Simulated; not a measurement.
Species: Fl. Configuration: [Rn] 5f14 6d8 7s2 7p4 (a chosen configuration; the ground configuration is not known).

Method: scalar-relativistic Kohn-Sham, SCAN, spin-polarised, spherical densities, finite nucleus; open shells are filled with parallel spins first (spin-orbit coupling, left out, can overturn this in heavy ions); meta-GGA in the generalised Kohn-Sham scheme; Fermi nuclear charge, rms radius 6.1 fm (estimated from 0.836 A^(1/3) + 0.57 fm); computed with a radial shooting solver on a logarithmic mesh with Libxc functionals.

Energy parts (eV):
| part | energy |
|---|---|
| total | -1339809.55 |
| kinetic | 1802604.04 |
| electron-nucleus | -3595834.45 |
| Hartree | 472649.55 |
| exchange-correlation | -19228.70 |

Orbitals (lengths in bohr, moments of r in powers of bohr):
orbital  occ.  eigenvalue (eV)      <r^2>
1s up       1        -202027.5  0.0001318
1s down     1        -202027.4  0.0001318
2s up       1        -41559.98   0.001909
2s down     1        -41559.90   0.001909
2p up       3        -30799.20   0.002034
2p down     3        -30799.09   0.002034
3s up       1        -11216.25    0.01248
3s down     1        -11216.19    0.01248
3p up       3        -8347.923    0.01525
3p down     3        -8347.855    0.01525
3d up       5        -6668.081    0.01311
3d down     5        -6667.983    0.01311
4s up       1        -3251.147    0.05572
4s down     1        -3250.997    0.05573
4p up       3        -2323.083    0.07143
4p down     3        -2322.979    0.07143
4d up       5        -1681.797    0.07727
4d down     5        -1681.668    0.07727
4f up       7        -1096.808    0.06962
4f down     7        -1096.669    0.06961
5s up       1        -867.1328     0.2142
5s down     1        -866.7993     0.2143
5p up       3        -558.2987     0.2889
5p down     3        -558.1123     0.2890
5d up       5        -322.4650     0.3685
5d down     5        -322.2989     0.3681
5f up       7        -108.0804     0.5222
5f down     7        -107.7072     0.5198
6s up       1        -170.6972     0.8721
6s down     1        -169.5762     0.8688
6p up       3         -86.4702      1.350
6p down     3         -84.9383      1.355
6d up       5         -24.5329      2.505
6d down     3         -23.1977      2.519
7s up       1         -20.3576      4.959
7s down     1         -19.5904      4.783
7p up       3          -6.0044      10.61
7p down     1          -4.4422      11.32

The highest occupied level is 7p down at -4.442 eV. The electron density at the nucleus is 4.885e+07 e/bohr^3 (large components only). The spin density at the nucleus is -267.1 e/bohr^3 (1s -4.8, 2s -3.1, 3s 5.3, 4s 23.3, 5s 18.7, 6s -181.2, 7s -125.4). Spin moment in Bohr magnetons: 4. Summed over all electrons, <r^2> = 98.52 bohr^2, which gives a Langevin (diamagnetic) susceptibility term of -78 x 10^-6 cm^3/mol. The density falls to 0.001 e/bohr^3 at r = 4.94 bohr.

The run behind this took 0.47 s of wall time on one thread (processor not recorded).
